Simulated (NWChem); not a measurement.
```csv
,SMILES,formula,geometry optimised at
A,OC[Si@@H](F)Cl,CH4ClFOSi,PBE0/def2-SVP
B,CC=C=C(F)F,C4H4F2,PBE0/def2-SVP
C,O[Si@@H](Cl)CF,CH4ClFOSi,PBE0/def2-SVP
D,C=C(F)/C=C\F,C4H4F2,PBE0/def2-SVP
```

Question: Rank by solvation free energy in water, lowest first, as NWChem gives it at PBE0/def2-SVP with SMD on gas-phase geometries. Flexible species stand in one conformer each, which need not be the lowest.

Answer: A (-5.5 kcal/mol), C (-4.8 kcal/mol), D (0.2 kcal/mol), B (1.9 kcal/mol)
